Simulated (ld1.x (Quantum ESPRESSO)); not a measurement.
**Dy (Z = 66): RRKJ pseudisation with PBEsol, fully relativistic reference atom.**

ld1.x (Quantum ESPRESSO) 7.5 input, shortened:

```
&input
   title='Dy', zed=66., rel=2, dft='PBESOL', iswitch=3,
   config='[Xe] 4f10 5d1 6s1 6p0', rel_dist='average'
 /
 &inputp
   pseudotype=2, tm=.false., rho0=0.005, lloc=0,
   nlcc=.true., rcore=0.40
 /
4
5P  2  1   6.00   0.00  2.15  2.15  0.0
5D  3  2   1.00   0.00  3.55  3.55  0.0
4F  4  3  10.00   0.00  0.85  0.85  0.0
6S  1  0   1.00   0.00  3.70  3.70  0.0
 &test
   configts(1)='4f10 5p6 5d1 6s1 6p0'
 /
```

Open shells are filled in proportion to 2j + 1 (rel_dist='average').

All-electron outer shells of the reference configuration (PBEsol, scalar-relativistic, ld1.x):

| shell | level (eV) | outermost node (bohr) | outermost maximum (bohr) |
| --- | --- | --- | --- |
| 4d | -152.20 | 0.26 | 0.53 |
| 5s | -48.16 | 0.63 | 1.16 |
| 5p | -24.65 | 0.67 | 1.33 |
| 6s | -3.56 | 1.58 | 3.53 |
| 4f | -2.44 | – | 0.54 |
| 6p | -1.12 | 1.94 | 5.00 |
| 5d | -0.89 | 0.76 | 2.19 |

What the tests gave:

- Cutoffs needed: over 300 Ry and over 300 Ry (the cutoffs (Ry, on a coarse ladder) from which the occupation-weighted sum of valence levels, in a spherical-Bessel basis at the reference potential, stays within 10 and 1 mRy of its value at 400 Ry)
- Ghost test: no extra level below or beside the all-electron valence levels (p1/2, p3/2, d3/2, d5/2, f5/2, f7/2, s tested) (spherical-Bessel basis up to 400 Ry, 20 bohr box)
- Configuration tests: no test is counted, since the test run did not reproduce the reference configuration

Generation and tests took about 4.8 s on one core of a shared server CPU.
